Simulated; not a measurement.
Reactions of C2H6F2Si, SMILES `FC(F)C[SiH3]`.

Isolated molecules relaxed with PBE0-D4/def2-TZVP; ΔE leaves out vibrations. CCSD(T)/CBS is the MP2 limit (def2-TZVPP, def2-QZVPP) plus CCSD(T) − MP2 in def2-TZVPP, frozen cores. This one scheme is used for every species. DFT in def2-TZVPP. No spin–orbit coupling; open shells (•) take unrestricted orbitals. def2 core potentials past Kr. For Br, Ga, Mg, Te outer-core shells are correlated without core-valence functions, which leaves a few kJ/mol of doubt a bond. Scalar relativity is left out up to krypton. Each species was taken in one conformer, which may not be the lowest.

| reaction | CCSD(T)/CBS(def2) (kJ/mol) |
| --- | --- |
| `FC(F)C[SiH3]` → `C[SiH](F)CF` | -197 |
| `FC(F)C[SiH3]` → `FC[SiH2]CF` | 64 |
| `FC(F)C[SiH3]` → `FC[SiH3]` + `[CH]F` | 444 |
| `FC(F)C[SiH3]` + `[OH][Mg][O][SiH3]` → `[SiH3][O][Mg][O][SiH3]` + `CC(F)F` | ? |
| `FC(F)C[SiH3]` + `CC(N)O` → `CC(O)N[SiH3]` + `CC(F)F` | ? |
| `FC(F)C[SiH3]` → `CC(F)F` + `[SiH2]` | ? |
| `FC(F)C[SiH3]` + `[OH][AlH2]` → `[AlH2][O]C[SiH3]` + `FCF` | 98 |
| `FC(F)C[SiH3]` + `[OH][Ga]([Br])[Br]` → `[SiH3][O][Ga]([Br])[Br]` + `CC(F)F` | -109 |
| `FC(F)C[SiH3]` → `[CH2]C(F)F`• + `[SiH3]`• | 390 |
| `FC(F)C[SiH3]` + `[SiH3][TeH]` → `[SiH3]C[Te][SiH3]` + `FCF` | 8 |

Question: Fill in the missing values. (Best estimate.)

Answer: Computed: `FC(F)C[SiH3]` + `[OH][Mg][O][SiH3]` → `[SiH3][O][Mg][O][SiH3]` + `CC(F)F`: -135.0 kJ/mol; `FC(F)C[SiH3]` + `CC(N)O` → `CC(O)N[SiH3]` + `CC(F)F`: -54.8 kJ/mol; `FC(F)C[SiH3]` → `CC(F)F` + `[SiH2]`: +225.5 kJ/mol.

Largest T1 diagnostic: 0.018, for `[CH]F`.

Wall times of runs on species here (3 to 14 atoms): PBE0-D4/def2-TZVPP single point (20 runs), 0.25 to 12 s each on 2 to 4 threads; PBE0-D4/def2-TZVP vibrational analysis (17 runs), 0.9 s to 3.6 min each on 2 to 4 threads, plus one NVIDIA H100 GPU for one of the runs. They ran on various AMD EPYC and Arm Neoverse processors (where recorded). Some hosts and some GPUs were shared with other jobs. The program was a development build.
